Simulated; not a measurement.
Values are calculated unless marked as measured or tabulated.
Q: The table gives one normalised radial function P(r) = r R(r) (large component) of U58+ in [Ar] 3d10 4s2 4p4 (r in bohr). Code: a radial shooting solver on a logarithmic mesh with Libxc functionals. Model: Dirac Kohn-Sham, relativistic LDA (MacDonald-Vosko exchange, VWN5 correlation), spin-unpolarised, spherical densities, finite nucleus; open shells fill j = l - 1/2 first; Fermi nuclear charge, rms radius 5.8571 fm.

r	P
0.0008769	0.0888
0.001115	0.1107
0.001417	0.1388
0.001787	0.1736
0.002272	0.2202
0.002888	0.2810
0.003642	0.3574
0.00463	0.4598
0.005886	0.5916
0.007483	0.7577
0.009437	0.9526
0.012	1.1848
0.01525	1.4291
0.01923	1.6386
0.02445	1.7597
0.03108	1.6856
0.0392	1.3251
0.04983	0.5820
0.06335	-0.4995
0.07989	-1.6626
0.1016	-2.6149
0.1291	-2.9329
0.1628	-2.5230
0.207	-1.6322
0.2631	-0.7620
0.3318	-0.2511
0.4218	-0.0494
0.5363	-0.0053
0.6763	-0.0003
0.8597	0.0000

Which n and l does it have? It may be an empty orbital.

A: n = 3, l = 1: the number of nodes gives n - l - 1 = 1, the rise at small r points to l (for j = l - 1/2 the large component starts outside the nucleus as r^gamma with gamma = sqrt(l^2 - (Z/c)^2) = 0.74 and the r^(l+1) term takes over further out; the orbital of l - 1 with the same j starts with the same power, but with a larger coefficient, and does not steepen), and the extent must fit the shell. The curve is that of 3p1/2; the two j differ most near the nucleus, where j = l - 1/2 has the larger amplitude, and in heavy atoms j = l - 1/2 is also the more compact. 3p1/2: eigenvalue -8290.0 eV, 1 radial node at r = 0.0571 bohr, <r> = 0.136 bohr, 90 % of the charge inside 0.206 bohr.

The calculation behind this took 0.1 s of wall time on one thread (processor not recorded).
